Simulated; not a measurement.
Cost and result up the ladder for Au(NCMe)H (C₂H₄AuN) (8 atoms). The state is a singlet with charge 0. Geometry: B3LYP-D4/def2-SVP.

```xyz
8

Au   -1.3911   -0.3683    2.6154
N    -0.3963   -0.1093    0.7579
C     0.1400    0.0342   -0.2547
C     0.8143    0.2154   -1.5305
H     0.6498    1.2388   -1.9001
H     0.4199   -0.4991   -2.2687
H     1.8953    0.0473   -1.4119
H    -2.1319   -0.5591    3.9927
```

The program on 4 threads of Arm Neoverse V1 on a shared host. Times are rough, and most runs start from the orbitals of an earlier one. PBE0-D4/def2-TZVPD serves as the yardstick here, not as an exact answer. Differences are given only for rows in sets of like size (and for xTB, whose basis is part of the method), since another set adds its own error. Binding counts from free atoms at the same level (Au doublet, N quartet, C triplet, H doublet; other spins of the atoms weren't run), without zero-point energy or a counterpoise term.

In the def2 sets Au takes a core potential; there is no spin–orbit coupling. LC-ωPBE has ω = 0.4 bohr⁻¹. B3LYP takes the VWN-RPA correlation. HSE06 is defined as in plane-wave codes, on full-range PBE exchange. Correlated methods freeze 3 core orbitals; core or outer-core shells of Au are correlated, in sets that lack core-valence functions.

Correlated methods converge slowly with the basis.

```json
{"level": "PBE0-D4/def2-SVP", "functions": "94", "wall time": "0.95 s", "binding energy per atom (eV)": "3.89", "difference from PBE0-D4/def2-TZVPD (eV)": "–", "remarks": "–"}
{"level": "revPBE-D4/def2-TZVP", "functions": "157", "wall time": "1.4 s", "binding energy per atom (eV)": "3.88", "difference from PBE0-D4/def2-TZVPD (eV)": "0.01", "remarks": "–"}
{"level": "BLYP-D4/def2-TZVP", "functions": "157", "wall time": "1.5 s", "binding energy per atom (eV)": "3.91", "difference from PBE0-D4/def2-TZVPD (eV)": "0.04", "remarks": "–"}
{"level": "PBE-D4/def2-TZVP (with forces)", "functions": "157", "wall time": "1.6 s", "binding energy per atom (eV)": "3.99", "difference from PBE0-D4/def2-TZVPD (eV)": "0.13", "remarks": "–"}
{"level": "LC-ωPBE/def2-TZVP", "functions": "157", "wall time": "1.8 s", "binding energy per atom (eV)": "3.84", "difference from PBE0-D4/def2-TZVPD (eV)": "-0.03", "remarks": "–"}
{"level": "PBE-D4/def2-TZVPD", "functions": "190", "wall time": "1.9 s", "binding energy per atom (eV)": "4.00", "difference from PBE0-D4/def2-TZVPD (eV)": "0.13", "remarks": "–"}
{"level": "B3LYP-D4/def2-TZVP", "functions": "157", "wall time": "2.1 s", "binding energy per atom (eV)": "3.87", "difference from PBE0-D4/def2-TZVPD (eV)": "0.00", "remarks": "–"}
{"level": "HSE06-D4/def2-TZVP", "functions": "157", "wall time": "2.5 s", "binding energy per atom (eV)": "3.87", "difference from PBE0-D4/def2-TZVPD (eV)": "0.00", "remarks": "–"}
{"level": "r2SCAN-D4/def2-TZVP", "functions": "157", "wall time": "2.7 s", "binding energy per atom (eV)": "3.88", "difference from PBE0-D4/def2-TZVPD (eV)": "0.01", "remarks": "–"}
{"level": "PBE0-D4/def2-TZVP", "functions": "157", "wall time": "2.7 s", "binding energy per atom (eV)": "3.87", "difference from PBE0-D4/def2-TZVPD (eV)": "0.00", "remarks": "–"}
{"level": "PBE0-D4/def2-TZVPD", "functions": "190", "wall time": "2.7 s", "binding energy per atom (eV)": "3.87", "difference from PBE0-D4/def2-TZVPD (eV)": "0.00", "remarks": "–"}
{"level": "r2SCAN-D4/def2-TZVPD", "functions": "190", "wall time": "3.3 s", "binding energy per atom (eV)": "3.88", "difference from PBE0-D4/def2-TZVPD (eV)": "0.01", "remarks": "–"}
{"level": "r2SCANh-D4/def2-TZVP", "functions": "157", "wall time": "3.5 s", "binding energy per atom (eV)": "3.84", "difference from PBE0-D4/def2-TZVPD (eV)": "-0.03", "remarks": "–"}
{"level": "CCSD(T)/def2-TZVPP", "functions": "205", "wall time": "2.6 min", "binding energy per atom (eV)": "3.78", "difference from PBE0-D4/def2-TZVPD (eV)": "-0.09", "remarks": "test for broken spin undecided"}
```
